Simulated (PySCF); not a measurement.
# Polarisability and C₆ of Rn (radon, neutral)

[Rn], closed-shell 1S. Computed with PySCF 2.14 in aug-cc-pVQZ-DK3 (10s9p7d4f2g, 118 functions), with scalar relativity by spin-free X2C-1e. Coupled (time-dependent) response in atomic units; α is the mean over directions.

```tsv
method	mean α (bohr³)	C₆ (like pair)	S(−4)
M06	36.24	442.9	239.6
```

S(−4) is the Cauchy moment in α(ω) = α(0) + S(−4) ω² + …

Reference α: 35 ± 2 bohr³ (recommended; Schwerdtfeger and Nagle, table of static dipole polarizabilities (2023 update)). Published C₆: 408.0 (Gould and Bucko (2016)).

α(iu) at M06:

```csv
u (hartree),α(iu) (bohr³)
0,36.24
0.0500,35.66
0.100,34.05
0.200,29.14
0.300,23.93
0.500,15.97
0.750,10.26
1.00,7.142
1.50,4.126
2.00,2.760
3.00,1.539
5.00,0.6942
```

Spin-orbit coupling, which splits the p, d and f shells strongly at this Z, is absent.
